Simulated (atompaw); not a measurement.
PBEsol PAW (atompaw) dataset for curium, scalar-relativistic all-electron reference.

```
Element                 : Cm
Generator               : atompaw 4.2.0.5
Type                    : PAW
Functional              : PBEsol
Relativity              : scalar-relativistic
Frozen core             : [Rn]
Valence charge          : 10
Reference configuration : 5f7 6d1 7s0 7p0 (charge +2)
Partial waves           : 7s (bound, empty): rc 3.00 bohr; 7s channel at 0.75 Ry: rc 3.00 bohr; 7p (bound, empty): rc 3.00 bohr; 7p channel at 0.55 Ry: rc 3.00 bohr; 6d (bound): rc 3.00 bohr; 6d channel at 2.55 Ry: rc 2.55 bohr; 5f (bound): rc 1.20 bohr; 5f channel at 2.2 Ry: rc 1.20 bohr
Local potential         : vpsmatchnc scheme with l = 4 at 0 Ry, radius 2.80 bohr
Core correction         : smooth core density matched at 2.55 bohr
Augmentation charge     : sinc compensation charge, radius 2.80 bohr; PAW radius 3.00 bohr; waves and projectors: custom rrkj gramschmidtortho
```

All-electron outer shells of the reference configuration (PBEsol, scalar-relativistic, ld1.x):

| shell | level (eV) | outermost node (bohr) | outermost maximum (bohr) |
| --- | --- | --- | --- |
| 6s | -70.04 | 0.72 | 1.23 |
| 6p | -39.84 | 0.82 | 1.49 |
| 5f | -20.67 | 0.40 | 0.91 |
| 7s | -15.79 | 1.59 | 2.96 |
| 6d | -14.50 | 0.98 | 2.11 |
| 7p | -10.35 | 2.00 | 3.90 |

Does the generator finish with these settings?

Yes, a potential is produced.

Estimate the cutoffs (Ry, on a coarse ladder) from which the occupation-weighted sum of valence levels, in a spherical-Bessel basis at the reference potential, stays within 10 and 1 mRy of its value at 400 Ry.

120 Ry and 200 Ry.

Does the potential have ghost states?

Ghost states, extra bound levels that the all-electron valence spectrum of the same l lacks: s at -124.7 eV, p at -42.1 eV. A true bound ghost makes a file unfit for plane-wave use.

Is the overlap operator S = 1 + Σ q|β⟩⟨β| positive definite (Bessel basis up to 400 Ry)?

Yes: its lowest eigenvalue is 0.36 (d channel).

Which valence shell sets the plane-wave cutoff?

5f: its level needs 140 Ry to come within 1 mRy, against 12 Ry for 6d.

Timing: the atompaw run behind this took 8.6 s on one thread (processor not recorded).
